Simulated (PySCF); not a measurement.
In(Cl)2(OH)(NH3) (Cl2H4InNO), SMILES N.[OH][In]([Cl])[Cl] (of its parts, which are bonded in the computed structure), neutral, multiplicity 1.

The structure is a stationary point at B3LYP-D3(BJ)/def2-SVP. The structure was generated by enumeration; whether it is a known compound was not checked. The def2 effective core potentials stand for the cores of In; spin–orbit coupling is left out. The values are those of a single conformer.

Calculation: B3LYP-D3(BJ)/def2-SVP (PySCF 2.14.0).

Frequencies are harmonic and unscaled.

```json
[
 {"mode": "1", "ν (cm⁻¹)": "63", "IR (km/mol)": "0.1", "moving atoms (share of kinetic energy)": "N 46 %, Cl 24 %, H 24 %"},
 {"mode": "2", "ν (cm⁻¹)": "64", "IR (km/mol)": "5.0", "moving atoms (share of kinetic energy)": "N 37 %, H 22 %, Cl 18 %, O 12 %, In 11 %"},
 {"mode": "3", "ν (cm⁻¹)": "93", "IR (km/mol)": "7.0", "moving atoms (share of kinetic energy)": "Cl 79 %, In 18 %"},
 {"mode": "4", "ν (cm⁻¹)": "114", "IR (km/mol)": "2.0", "moving atoms (share of kinetic energy)": "H 41 %, O 35 %, Cl 14 %, In 10 %"},
 {"mode": "5", "ν (cm⁻¹)": "125", "IR (km/mol)": "33.8", "moving atoms (share of kinetic energy)": "O 40 %, In 27 %, Cl 21 %"},
 {"mode": "6", "ν (cm⁻¹)": "158", "IR (km/mol)": "104.9", "moving atoms (share of kinetic energy)": "H 56 %, O 39 %"},
 {"mode": "7", "ν (cm⁻¹)": "161", "IR (km/mol)": "18.2", "moving atoms (share of kinetic energy)": "H 99 %"},
 {"mode": "8", "ν (cm⁻¹)": "337", "IR (km/mol)": "16.0", "moving atoms (share of kinetic energy)": "Cl 86 %, In 11 %"},
 {"mode": "9", "ν (cm⁻¹)": "348", "IR (km/mol)": "5.3", "moving atoms (share of kinetic energy)": "N 70 %, H 17 %, In 11 %"},
 {"mode": "10", "ν (cm⁻¹)": "365", "IR (km/mol)": "63.4", "moving atoms (share of kinetic energy)": "Cl 71 %, In 29 %"},
 {"mode": "11", "ν (cm⁻¹)": "585", "IR (km/mol)": "42.7", "moving atoms (share of kinetic energy)": "H 84 %, N 14 %"},
 {"mode": "12", "ν (cm⁻¹)": "587", "IR (km/mol)": "36.9", "moving atoms (share of kinetic energy)": "O 80 %, In 10 %, H 9 %"},
 {"mode": "13", "ν (cm⁻¹)": "605", "IR (km/mol)": "67.4", "moving atoms (share of kinetic energy)": "H 75 %, N 14 %"},
 {"mode": "14", "ν (cm⁻¹)": "798", "IR (km/mol)": "74.7", "moving atoms (share of kinetic energy)": "H 93 %"},
 {"mode": "15", "ν (cm⁻¹)": "1154", "IR (km/mol)": "185.8", "moving atoms (share of kinetic energy)": "H 83 %, N 17 %"},
 {"mode": "16", "ν (cm⁻¹)": "1614", "IR (km/mol)": "23.8", "moving atoms (share of kinetic energy)": "H 95 %"},
 {"mode": "17", "ν (cm⁻¹)": "1621", "IR (km/mol)": "23.0", "moving atoms (share of kinetic energy)": "H 95 %"},
 {"mode": "18", "ν (cm⁻¹)": "3453", "IR (km/mol)": "25.0", "moving atoms (share of kinetic energy)": "H 98 %"},
 {"mode": "19", "ν (cm⁻¹)": "3577", "IR (km/mol)": "58.4", "moving atoms (share of kinetic energy)": "H 92 %, N 8 %"},
 {"mode": "20", "ν (cm⁻¹)": "3589", "IR (km/mol)": "50.7", "moving atoms (share of kinetic energy)": "H 92 %, N 8 %"},
 {"mode": "21", "ν (cm⁻¹)": "3842", "IR (km/mol)": "48.7", "moving atoms (share of kinetic energy)": "H 94 %"}
]
```
